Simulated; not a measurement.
Reactions of CH4Cl3NZr, SMILES `C[NH][Zr]([Cl])([Cl])[Cl]`.

Gas-phase electronic energies from the program, PBE0-D4/def2-TZVP geometries. CCSD(T)/CBS adds triple-zeta CCSD(T) − MP2 to the extrapolated MP2 energy (def2 sets, frozen cores). This one scheme is used for every species. Triplets are unrestricted, without spin–orbit coupling. def2 core potentials past Kr. For Br, Ge, I, Zr outer-core shells are correlated without core-valence functions, which leaves a few kJ/mol of doubt a bond. Scalar relativity is left out up to krypton. Each species was taken in one conformer, which may not be the lowest.

**Question.** Order these by ΔE at CCSD(T)/CBS, lowest first. (Best estimate.)
A. `C[NH][Zr]([Cl])([Cl])[Cl]` → `[CH2]` (triplet) + `[NH2][Zr]([Cl])([Cl])[Cl]`
B. `C[NH][Zr]([Cl])([Cl])[Cl]` + HCl → `[Cl][Zr]([Cl])([Cl])[Cl]` + CH₃NH₂
C. `C[NH][Zr]([Cl])([Cl])[Cl]` + `[CH3][GeH2][I]` → `[Cl][Zr]([Cl])([Cl])[I]` + `C[NH][GeH2][CH3]`
D. `C[NH][Zr]([Cl])([Cl])[Cl]` + `C#[C][GeH2][Cl]` → `C#[C][Zr]([Cl])([Cl])[Cl]` + `C[NH][GeH2][Cl]`
E. `C[NH][Zr]([Cl])([Cl])[Cl]` + NH₃ → `[NH2][Zr]([Cl])([Cl])[Cl]` + CH₃NH₂
F. `C[NH][Zr]([Cl])([Cl])[Cl]` + `OCS[SiH3]` → `COCS[SiH3]` + `[NH2][Zr]([Cl])([Cl])[Cl]`
G. `C[NH][Zr]([Cl])([Cl])[Cl]` + `N[SiH]([SiH3])Br` → `[Cl][Zr]([Cl])([Cl])[Br]` + `CN[SiH](N)[SiH3]`

**Answer.** B (-73.8 kJ/mol), G (-24.1 kJ/mol), F (+2.6 kJ/mol), E (+13.6 kJ/mol), C (+22.0 kJ/mol), D (+53.0 kJ/mol), A (+404.8 kJ/mol).

Largest T1 diagnostic: 0.016, for `C#[C][Zr]([Cl])([Cl])[Cl]`.

Wall times of runs on species here (2 to 15 atoms): PBE0-D4/def2-TZVP relaxation (18 runs), 0.65 s to 2.3 min each on 2 to 4 threads, plus one NVIDIA H100 GPU for 2 of the runs; PBE0-D4/def2-TZVP vibrational analysis (16 runs), 1.5 s to 5.7 min each on 2 to 4 threads, plus one NVIDIA H100 GPU for one of the runs. They ran on various AMD EPYC, Arm Neoverse and Intel Xeon processors (where recorded). Some hosts and some GPUs were shared, and the program was a development build.
